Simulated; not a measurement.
Consider the cleavage of the Si–B bond: `FB[SiH3]` + `BN[SiH2]C` → `BN([SiH3])[SiH2]C` + `BF`.

Gas-phase electronic energies from the program, PBE0-D4/def2-TZVP geometries. CBS: MP2 limit from def2 TZ/QZ plus the TZ coupled-cluster correction, frozen cores. This one scheme is used for every species. Functionals use def2-TZVPP. One conformer a species, not always the lowest.

`FB[SiH3]`:

Cartesian coordinates in Å:
```
F 0.077 -2.102 0.610
B -0.579 -1.015 0.244
Si 0.406 0.717 -0.167
H -1.776 -1.120 0.167
H -0.171 1.812 0.663
H 0.172 1.066 -1.597
H 1.871 0.641 0.079
```

`BN[SiH2]C`:

Z-matrix (Å, degrees):
```
Si
N 1 1.750
C 1 1.864 2 111.8
H 1 1.489 2 108.3 3 -120.2
H 1 1.483 2 106.7 3 121.6
B 2 1.397 1 126.8 3 -107.1
H 2 1.011 1 116.6 3 72.0
H 3 1.093 1 110.5 2 -178.9
H 3 1.092 1 110.8 2 61.1
H 3 1.093 1 111.1 2 -59.1
H 6 1.199 2 119.8 1 179.0
H 6 1.198 2 119.0 1 -0.9
```

`BN([SiH3])[SiH2]C`:

Cartesian coordinates in Å:
```
B 1.450 0.803 0.860
N 0.647 0.355 -0.205
Si 1.329 -0.306 -1.675
Si -1.102 0.462 -0.022
C -1.725 -0.768 1.226
H 0.922 1.254 1.842
H 2.645 0.736 0.794
H 1.020 0.576 -2.831
H 2.796 -0.430 -1.508
H 0.731 -1.641 -1.944
H -1.466 1.846 0.371
H -1.679 0.175 -1.366
H -1.470 -1.787 0.929
H -1.284 -0.575 2.207
H -2.812 -0.701 1.322
```

`BF`:

```xyz
4

B     0.027   -0.015    0.039
F    -0.681    0.389   -0.996
H    -0.554   -0.225    1.065
H     1.208   -0.148   -0.109
```

CCSD(T)/CBS gives -70.6 kJ/mol.

Question: Another level gave -49.5 kJ/mol. Which?
A. CCSD/def2-TZVPP
B. PBE-D4/def2-TZVPP
C. BHLYP/def2-TZVPP
D. CAM-B3LYP/def2-TZVPP

Answer: B. PBE-D4 -49.5, BHLYP -64.8, CAM-B3LYP -60.1, CCSD/def2-TZVPP -69.4 kJ/mol.

Question: What do rigid-rotor, harmonic-oscillator terms from PBE0-D4/def2-TZVP frequencies (298.15 K, 1 bar) make of the CCSD(T)/CBS value? (An estimate is asked.)

Answer: Computed: ΔZPE = -3.4 kJ/mol, ΔH = -74.0 kJ/mol, ΔS = -26 J/(mol·K), ΔG = -66.3 kJ/mol. Modes under 50 cm⁻¹ make the entropy rough.

Largest T1 diagnostic among the species: 0.014.

The D4 term adds −12.1 kJ/mol with B3LYP and −6.8 kJ/mol with PBE0; it sums over pairs of atoms, weighted by their polarisabilities, and B3LYP, whose exchange is more repulsive, gets the larger term. From PBE to PBE0 (25 % exact exchange), in def2-TZVPP and without D4, ΔE moves by −8.4 kJ/mol.

B3LYP here is the variant with VWN-RPA as its local correlation; programs differ in this.

CCSD(T)/CBS has its own doubt, a few kJ/mol and more with outer-core shells, so smaller differences from it don't rank the levels.

Wall-clock times of runs on species here (4 to 15 atoms): PBE0-D4/def2-TZVPP single point (4 runs), 0.3 to 5 s each on 2 threads, plus one NVIDIA H100 GPU for one of the runs; PBE-D4/def2-TZVPP single point (4 runs), 0.4 to 4.6 s each on 2 threads, plus one NVIDIA H100 GPU for one of the runs; CCSD(T)/def2-TZVPP single point (4 runs), 0.8 to 14 s each on 2 threads, plus one NVIDIA H100 GPU for 2 of the runs; PBE0-D4/def2-TZVP relaxation (4 runs), 1.9 to 37 s each on 2 threads, plus one NVIDIA H100 GPU for one of the runs; PBE0-D4/def2-TZVP vibrational analysis (4 runs), 2.1 s to 3.8 min each on 2 threads, plus one NVIDIA H100 GPU for one of the runs. The processor was AMD EPYC 7R13 (where recorded). Some hosts and some GPUs were shared with other jobs. The program was a development build.
